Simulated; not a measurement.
All-electron atom: U LXXV in [Ar]. Method: scalar-relativistic Kohn-Sham, XLYP, spin-polarised, spherical densities, finite nucleus; Fermi nuclear charge, rms radius 5.8571 fm; computed with a radial shooting solver on a logarithmic mesh with Libxc functionals.

Radial electron density D(r) = 4 pi r^2 rho(r):

r (bohr),D(r) (e/bohr)
0.001037,23.01
0.00116,26.57
0.001287,30.29
0.001429,34.44
0.001598,39.40
0.001773,44.50
0.001983,50.52
0.0022,56.60
0.002442,63.13
0.002731,70.60
0.00303,77.88
0.003362,85.39
0.003761,93.57
0.004173,101.1
0.004668,108.8
0.005179,115.5
0.005747,121.4
0.006428,126.5
0.007132,130.0
0.007978,132.1
0.008852,132.4
0.009822,131.2
0.01099,128.5
0.01219,125.0
0.01353,121.2
0.01513,117.7
0.01679,115.7
0.01878,116.1
0.02083,119.2
0.02312,125.4
0.02586,134.9
0.02869,145.2
0.03184,155.4
0.03561,163.5
0.03951,166.2
0.0442,161.9
0.04904,150.6
0.05441,133.4
0.06086,111.0
0.06753,90.74
0.07554,73.72
0.08382,65.12
0.093,63.84
0.104,68.19
0.1154,73.34
0.1281,75.29
0.1433,70.77
0.159,60.26
0.1778,44.75
0.1973,29.96
0.2189,17.61
0.2448,8.492
0.2717,3.682
0.3015,1.352
0.3372,0.3748
0.3741,0.09267
0.4185,0.01622
0.4643,0.002524

D(r) has 3 maxima, at r = 0.00857, 0.0392, 0.126 bohr, and minima at 0.0176, 0.0901 bohr, inside which lie 1.87, 10.38 electrons.

Timing: the calculation behind this took 0.17 s (wall time) on one thread (processor not recorded).
